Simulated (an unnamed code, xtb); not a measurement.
## Two structures of CH5AlSiZn

We compare I, `[ZnH][C@@H]1[AlH][SiH2]1`, a singlet, with II, a singlet given by its coordinates. Both are isolated molecules in the gas phase, relaxed with PBE0-D3(BJ)/def2-SVP.

I (Å):

```xyz
9

C    -0.9760    0.2095    0.3100
Al    0.8845   -0.1185    0.6540
Si   -0.3653    1.7300    1.3213
Zn   -2.1120   -0.8722    1.4583
H    -3.0710   -1.7237    2.3202
H    -1.5666    0.2701   -0.6222
H     2.0649   -1.1121    0.2977
H    -1.0790    2.0254    2.6088
H    -0.2775    3.0118    0.5498
```

II (Å):

```yaml
atoms:
  - { symbol: C, position_ang: [-0.6091, 1.4994, 1.0063] }
  - { symbol: Al, position_ang: [-1.1639, -0.0604, -0.0232] }
  - { symbol: Si, position_ang: [1.0419, 1.5639, 0.0164] }
  - { symbol: Zn, position_ang: [-0.2179, 1.6918, -2.1124] }
  - { symbol: H, position_ang: [0.7471, 0.0129, -0.5181] }
  - { symbol: H, position_ang: [-0.3687, 1.1404, 2.0266] }
  - { symbol: H, position_ang: [-1.1511, 2.4507, 1.0864] }
  - { symbol: H, position_ang: [-1.2375, -1.5650, 0.4775] }
  - { symbol: H, position_ang: [-1.8058, 0.3476, -1.4792] }
```

Close contacts (Å): C1–Al2 1.95, C1–Si3 1.93, Al2–Si3 2.74, Al2–Zn4 2.89, Si3–Zn4 2.48, C1–H6 1.11, C1–H7 1.10, Al2–H5 1.98, Al2–H8 1.59, Al2–H9 1.64, Si3–H5 1.67, Zn4–H9 2.17.

Q: Estimate which is lower in electronic energy at CCSD(T)/def2-SVP + ΔMP2/def2-TZVPP, and by roughly how much.

A: The CCSD(T)/def2-SVP + ΔMP2/def2-TZVPP calculation puts structure II lower, by 8.5 kcal/mol.

The same difference at several levels:

```csv
level,geometry,E(II) − E(I) (kcal/mol),departure from the last row (kcal/mol),"job, with rough time for the two"
PBE0-D3(BJ)/def2-SVP,PBE0-D3(BJ)/def2-SVP,−8.8,−0.3,"optimisation, 74 s"
HF/def2-SVP,PBE0-D3(BJ)/def2-SVP,+1.0,+9.5,part of the CCSD(T) run
MP2/def2-SVP,PBE0-D3(BJ)/def2-SVP,−1.6,+6.9,part of the CCSD(T) run
CCSD(T)/def2-SVP,PBE0-D3(BJ)/def2-SVP,−6.6,+1.9,single point
CCSD(T)/def2-SVP + ΔMP2/def2-TZVPP,PBE0-D3(BJ)/def2-SVP,−8.5,,"single point, 44 s"
```

HF/def2-SVP puts the two in the other order. The largest departure from CCSD(T)/def2-SVP + ΔMP2/def2-TZVPP is that of HF/def2-SVP, 9.5 kcal/mol. Levels run at GFN2-xTB geometries aren't shown. The last row adds to CCSD(T) the change of the MP2 difference between the two basis sets, here −1.9 kcal/mol.

With harmonic frequencies from PBE0-D3(BJ)/def2-SVP (ideal gas, rigid rotor, one conformer each, 298.15 K, 1 atm): on the last row, ΔE + ΔZPE = −7.2, ΔH = −7.3, ΔG = −7.0 kcal/mol.

The correlated steps freeze 16 core orbitals; the last core shell of Zn is correlated, in a basis made for valence electrons. Codes used: unnamed code; the last row on 2 threads of Intel(R) Xeon(R) Platinum 8259CL CPU @ 2.50GHz (Skylake/Cascade Lake) on a shared host.

Cost: 12 timed runs behind this (inputs of 9 atoms), on 2 threads of Intel Xeon Platinum 8259CL (Skylake/Cascade Lake). The machines were shared with other jobs. The unnamed code was a development build.
